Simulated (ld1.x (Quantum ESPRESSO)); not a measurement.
**terbium: ultrasoft pseudisation with LDA (PZ), fully relativistic reference atom.**

ld1.x (Quantum ESPRESSO) 7.5 input, shortened:

```
&input
   title='Tb', zed=65., rel=2, dft='PZ', iswitch=3,
   config='[Xe] 4f8.5 5d0.5 6s2 6p0', rel_dist='average'
 /
 &inputp
   pseudotype=3, tm=.true., lloc=-2, rcloc=3.25,
   nlcc=.true., new_core_ps=.true.
 /
8
6S  1  0   2.00   0.00  2.75  3.65  0.0
6S  1  0   0.00   0.15  2.75  3.65  0.0
6P  2  1   0.00   0.00  3.55  4.80  0.0
6P  2  1   0.00   0.25  3.55  4.80  0.0
5D  3  2   0.50   0.00  2.70  3.55  0.0
5D  3  2   0.00   0.30  2.70  3.55  0.0
4F  4  3   8.50   0.00  1.10  1.35  0.0
4F  4  3   0.00   0.65  1.10  1.35  0.0
 &test
   configts(1)='4f8.5 5d0.5 6s2 6p0'
 /
```

Open shells are filled in proportion to 2j + 1 (rel_dist='average').

All-electron outer shells of the reference configuration (LDA (PZ), scalar-relativistic, ld1.x):

| shell | level (eV) | outermost node (bohr) | outermost maximum (bohr) |
| --- | --- | --- | --- |
| 5s | -49.52 | 0.64 | 1.18 |
| 5p | -26.50 | 0.69 | 1.33 |
| 4f | -6.10 | – | 0.55 |
| 6s | -4.13 | 1.59 | 3.36 |
| 5d | -2.04 | 0.78 | 2.04 |
| 6p | -1.33 | 1.92 | 4.66 |

**Question.** Does this generation succeed?

**Answer.** No. ld1.x (Quantum ESPRESSO) 7.5 stopped with "run_pseudo: Errors in PS-KS equation": the pseudo-atom solver did not find the valence states with the expected number of nodes, which is the usual sign of a ghost state. Before that it printed "Warning: n=1, l=0 expected 0 nodes, found 1".

Run time: the calculation behind this lasted 1.2 s of wall time on one thread (processor not recorded).
